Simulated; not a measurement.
Question: Valence configurations of Cm+ (all share [Rn]). Calculated with a radial shooting solver on a logarithmic mesh with Libxc functionals: scalar-relativistic Kohn-Sham, LDA (Slater exchange, Perdew-Wang correlation), spin-polarised, spherical densities, finite nucleus; open shells are filled with parallel spins first (spin-orbit coupling, left out, can overturn this in heavy ions); Fermi nuclear charge, rms radius 5.8153 fm. Order these by energy: 5f9; 5f6 6d1 7s2; 5f7.5 6d1 7s0.5; 5f7 7s2; 5f6 7s2 7p1; 5f7 7s1 7p1; 5f8 7s1; 5f7 6d1 7s1; 5f7 6d1 7s0.5 7p0.5; 5f7.5 7s1.5.

Answer: From the lowest, in eV above it: 5f7.5 7s1.5 0.000; 5f8 7s1 0.139; 5f7 7s2 0.597; 5f7 6d1 7s1 1.370; 5f7.5 6d1 7s0.5 1.656; 5f9 3.285; 5f7 6d1 7s0.5 7p0.5 3.739; 5f7 7s1 7p1 4.529; 5f6 6d1 7s2 8.808; 5f6 7s2 7p1 13.486. NIST lists [Rn] 5f7 7s2 as the ground configuration; this level of theory puts 5f7.5 7s1.5 lower, by 0.597 eV. The energies are those of spherical high-spin densities, not of single terms.

Cost: 10 timed runs behind this needed 0.43 to 0.48 s of wall time each (median 0.45 s), on one thread (processor not recorded).
